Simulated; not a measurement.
All-electron atom: Fm3+ in [Rn] 5f10.5 7s0.5 (fractional occupations, a model configuration). Method: Dirac Kohn-Sham, PBEsol, spin-unpolarised, spherical densities, point nucleus; open shells fill j = l - 1/2 first; computed with a radial shooting solver on a logarithmic mesh with Libxc functionals.

Unscreened Slater integrals over Kohn-Sham orbitals (hartree). Large and small components are both included.

F0(7s1/2,7s1/2): 0.31154
F0(7s1/2,5f7/2): 0.39095
G3(7s1/2,5f7/2): 0.024884
F0(7s1/2,5f5/2): 0.39204
G3(7s1/2,5f5/2): 0.023704
F0(7s1/2,6p3/2): 0.37113
G1(7s1/2,6p3/2): 0.053708
F0(5f7/2,5f7/2): 0.85582
F2(5f7/2,5f7/2): 0.42493
F4(5f7/2,5f7/2): 0.27766
F6(5f7/2,5f7/2): 0.20397
F0(5f7/2,5f5/2): 0.86746
F2(5f7/2,5f5/2): 0.43092
F4(5f7/2,5f5/2): 0.28174
G2(5f7/2,5f5/2): 0.43019
G4(5f7/2,5f5/2): 0.28134
G6(5f7/2,5f5/2): 0.20677
F0(5f7/2,6p3/2): 0.64609
F2(5f7/2,6p3/2): 0.27368
G2(5f7/2,6p3/2): 0.16519
G4(5f7/2,6p3/2): 0.12404
F0(5f5/2,5f5/2): 0.87957
F2(5f5/2,5f5/2): 0.43753
F4(5f5/2,5f5/2): 0.28632
F0(5f5/2,6p3/2): 0.65044
F2(5f5/2,6p3/2): 0.27045
G2(5f5/2,6p3/2): 0.15711
G4(5f5/2,6p3/2): 0.11892
F0(6p3/2,6p3/2): 0.56211
F2(6p3/2,6p3/2): 0.30844

The calculation behind this took 0.24 s of wall time on one thread (processor not recorded).
